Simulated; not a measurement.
The numbers below are computed, except where a source is named.
S III, configuration [Ne] 3p2 4p2 (not the ground configuration).

Code: a radial shooting solver on a logarithmic mesh with Libxc functionals. Model: scalar-relativistic Kohn-Sham, r2SCAN, spin-polarised, spherical densities, finite nucleus; open shells are filled with parallel spins first; meta-GGA in the generalised Kohn-Sham scheme; Fermi nuclear charge, rms radius 3.2611 fm.

Energy parts (eV):
part                      energy
total                 -10762.101
kinetic                10805.952
electron-nucleus      -25124.940
Hartree                 4221.493
exchange-correlation    -664.605

Orbitals (lengths in bohr, moments of r in powers of bohr; r(max) is where P^2 peaks):
orbital,occ.,eigenvalue (eV),r(max),<r^4>
1s up,1,-2466.031,0.06331,0.0004139
1s down,1,-2465.284,0.06330,0.0004134
2s up,1,-261.1844,0.3869,0.1312
2s down,1,-260.7034,0.3874,0.1295
2p up,3,-204.2386,0.3252,0.1249
2p down,3,-203.2705,0.3259,0.1215
3p up,2,-40.6987,1.397,13.97
4p up,2,-13.9407,3.660,396.8

The highest occupied level is 4p up at -13.941 eV. Summed over all electrons, <r^2> = 41.50 bohr^2, which gives a Langevin (diamagnetic) susceptibility term of -32.9 x 10^-6 cm^3/mol. The spin density at the nucleus is -0.1010 e/bohr^3 (1s -0.5430, 2s 0.4420). Spin moment in Bohr magnetons: 4.

Run time: the calculation behind this took 0.15 s of wall time on one thread (processor not recorded).
